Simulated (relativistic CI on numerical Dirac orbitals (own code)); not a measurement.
# Electric-dipole transitions in Cn75+

These numbers are calculated, not measured: Dirac-Coulomb-Breit CI, separate exchange-only KLI orbitals for each configuration, model QED, unscaled Slater integrals (own radial code, finite nucleus).

CI space (outside the closed core [Ar] 3d10): 4s2 4p6 4d, 4s2 4p6 4f, 4s2 4p5 4d2, 4s2 4p5 4d 4f, 4s 4p6 4d2, 4s 4p6 4d 4f, 4s2 4p6 5s, 4s2 4p6 5p, 4s2 4p5 4d 5s, 4s2 4p6 5d, 4s2 4p6 5f, 4s2 4p6 5g, 4s2 4p5 4d 5p, 4s 4p6 4f 5s, 4p6 4d2 4f, 4s2 4p5 4d 5d, 4s2 4p6 6s, 4p6 4d3, 4p5 4d4, 4p5 4d3 4f, 4p6 4d 4f2, 4p6 4f3, 4p5 4d2 4f2, 4p5 4d 4f3, 4p6 4f2 5s, 4s 4p6 4f2, 4s 4p5 4f3, 4s 4p6 4f 5p, 4s 4p5 4f2 5p, 4p6 4f2 5p. Double excitations out of closed p, d and f shells are left out; levels of such configurations are missing from the list, as are those of other unlisted configurations, and high levels can miss mixing partners. These lack a partner that the ground configuration has and come out too high: 4s2 4p5 4d 5s, 4s2 4p5 4d 5p, 4s2 4p5 4d 5d, 4s2 4p6 5d, 4s2 4p6 5f.

```csv
λ vac (nm),Lower,Upper,A (s⁻¹),E lower (10³ cm⁻¹),E upper (10³ cm⁻¹)
0.46269,4s2 4p6 4d 2D_3/2 [1],4s2 4p5 4d 5d 2F°_5/2 [324],9.13e+13,0.0,21612.7
0.46273,4s2 4p6 4d 2D_5/2 [2],4s2 4p5 4d 5d 2F°_7/2 [360],6.70e+13,1321.8,22932.5
0.48984,4s2 4p6 4d 2D_3/2 [1],4s2 4p6 5f 2F°_5/2 [269],9.77e+13,0.0,20415.0
0.51803,4s2 4p6 4d 2D_5/2 [2],4s2 4p6 5f 2F°_7/2 [271],1.10e+14,1321.8,20625.5
0.58164,4s2 4p6 4f 2F°_5/2 [23],4s2 4p6 5g 2G_7/2 [325],1.10e+14,4420.1,21612.9
0.58533,4s2 4p6 4f 2F°_7/2 [24],4s2 4p6 5g 2G_9/2 [334],1.85e+14,4617.7,21701.9
0.63722,4s2 4p6 4d 2D_5/2 [2],4s2 4p5 4d 5s 2P°_3/2 [217],5.52e+13,1321.8,17015.0
0.64341,4s2 4p6 4d 2D_5/2 [2],4s2 4p5 4d 5s 2D°_5/2 [216],4.23e+13,1321.8,16863.9
0.64535,4s2 4p6 4d 2D_3/2 [1],4s2 4p5 4d 5s 2D°_3/2 [168],5.31e+13,0.0,15495.5
0.64570,4s2 4p6 4d 2D_3/2 [1],4s2 4p5 4d 5s 2F°_5/2 [167],4.21e+13,0.0,15487.0
0.64788,4s2 4p6 4d 2D_5/2 [2],4s2 4p5 4d 5s 2F°_7/2 [212],4.08e+13,1321.8,16756.7
0.97452,4s2 4p6 4d 2D_3/2 [1],4s2 4p5 4d2 2D°_3/2 [110],7.39e+13,0.0,10261.5
0.97831,4s2 4p6 4d 2D_5/2 [2],4s2 4p5 4d2 2P°_3/2 [118],4.77e+13,1321.8,11543.5
0.98056,4s2 4p6 4d 2D_5/2 [2],4s2 4p5 4d2 2F°_7/2 [117],4.75e+13,1321.8,11520.0
0.98147,4s2 4p6 4f 2F°_7/2 [24],4s2 4p5 4d 4f 2G_9/2 [156],3.99e+13,4617.7,14806.5
0.98343,4s2 4p6 4d 2D_5/2 [2],4s2 4p5 4d2 2D°_5/2 [116],4.84e+13,1321.8,11490.3
0.98374,4s2 4p6 4f 2F°_7/2 [24],4s2 4p5 4d 4f 2F_7/2 [155],4.28e+13,4617.7,14782.9
1.0574,4s2 4p5 4d2 2H°_11/2 [13],4s 4p6 4d2 2G_9/2 [131],3.07e+13,3807.2,13264.0
1.0581,4s2 4p5 4d2 2G°_7/2 [6],4s 4p6 4d2 4F_5/2 [120],3.50e+13,2492.2,11943.1
1.0616,4s2 4p5 4d2 4G°_9/2 [9],4s 4p6 4d2 4F_7/2 [128],3.05e+13,3741.2,13160.5
1.0621,4s2 4p5 4d2 4G°_11/2 [25],4s 4p6 4d2 4F_9/2 [145],3.02e+13,5055.4,14470.4
2.2624,4s2 4p6 4d 2D_3/2 [1],4s2 4p6 4f 2F°_5/2 [23],8.65e+12,0.0,4420.1
2.3243,4s2 4p5 4d2 4F°_5/2 [5],4s2 4p5 4d 4f 4G_7/2 [45],2.96e+12,2482.0,6784.3
2.3403,4s2 4p5 4d2 2G°_7/2 [6],4s2 4p5 4d 4f 2H_9/2 [44],3.73e+12,2492.2,6765.2
2.3702,4s2 4p5 4d2 2H°_11/2 [13],4s2 4p5 4d 4f 2I_13/2 [73],2.97e+12,3807.2,8026.3
2.3893,4s2 4p6 4d 2D_5/2 [2],4s2 4p5 4d2 2D°_5/2 [33],7.55e+12,1321.8,5507.1
2.4066,4s2 4p6 4d 2D_5/2 [2],4s2 4p5 4d2 2P°_3/2 [32],5.61e+12,1321.8,5477.1
2.4291,4s2 4p6 4d 2D_3/2 [1],4s2 4p5 4d2 2D°_3/2 [21],5.57e+12,0.0,4116.8
2.4844,4s2 4p6 4d 2D_5/2 [2],4s2 4p5 4d2 2F°_7/2 [31],3.34e+12,1321.8,5346.9
2.5311,4s2 4p6 4f 2F°_5/2 [23],4s2 4p5 4d 4f 2G_7/2 [86],7.08e+12,4420.1,8370.9
```

Terms are leading LS components. Brackets give the number of a level in order of energy, since labels repeat. The list gives strong lines, with weight on those to low levels, without lines whose two gauges differ by over a factor of 2.5, among the lowest 400 of 8273 levels, so that lines to higher ones, which can be the strongest, are missing. Levels whose partners in the same complex of configurations lie outside the list can be far off, and so can their lines. Rates are taken at the computed energies, electric ones in the length gauge.

At this charge energies of transitions that change n are usually good to better than 1 %, and those within a shell (Δn = 0) to a few per cent.

LS names give the leading component of a level, which can be under half, so a name can repeat, a term be missing and a line seem to break the LS rules.

The run behind this took 23 s of wall time on one thread of Arm Neoverse N1. The host was shared with other jobs, which can slow a run.
